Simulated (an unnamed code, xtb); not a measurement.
One start, two levels: Ge2F4, start arrangement: two intended bridges, folded.

```xyz
6

Ge    -0.1327    -0.9625    -0.7665
Ge     0.6090     0.6096     0.8883
F     -0.6796    -2.1220    -1.9869
F      1.1560     1.7691     2.1087
F      0.1596     0.9182    -0.9439
F     -1.1121    -0.2124     0.7002
```
Charge 0, spin multiplicity 1.

With GFN2-xTB in xtb the first stationary point (minimum) lies 340.5 kJ/mol below the start; it ends as a complex of F2Ge + F2Ge (closest contact Ge2···F6 2.5 Å); point group C2.

Task: What does PBE-D3(BJ)/def2-TZVP, restricted (unnamed code) give from the same start?

Result: A different structure from GFN2-xTB's: the first stationary point (minimum) lies 355.2 kJ/mol below the start; both bridges are kept, in a nearly flat Ge2F2 ring with the two terminal F on the same side, 6 bonds (2 F with 1 neighbour, 2 F with 2 neighbours, 2 Ge with 3 neighbours); point group C2v.
Bonds (Å): Ge1–F3 1.766, Ge1–F5 2.016, Ge1–F6 2.016, Ge2–F4 1.766, Ge2–F5 2.016, Ge2–F6 2.016; angles (°): F3–Ge1–F5 94.1, F3–Ge1–F6 94.1, F5–Ge1–F6 76.2, F4–Ge2–F5 94.1, F4–Ge2–F6 94.1, F5–Ge2–F6 76.2, Ge1–F5–Ge2 103.8, Ge1–F6–Ge2 103.8.  Bonds are judged by distance (1.2 times the sum of covalent radii, 1.32 for bridging hydrogen, 1.5 where pieces are held stiffly; atoms across a flat four-ring of two O, N, S or halogen bridges, and doubly bridged s-block atoms, are not joined).
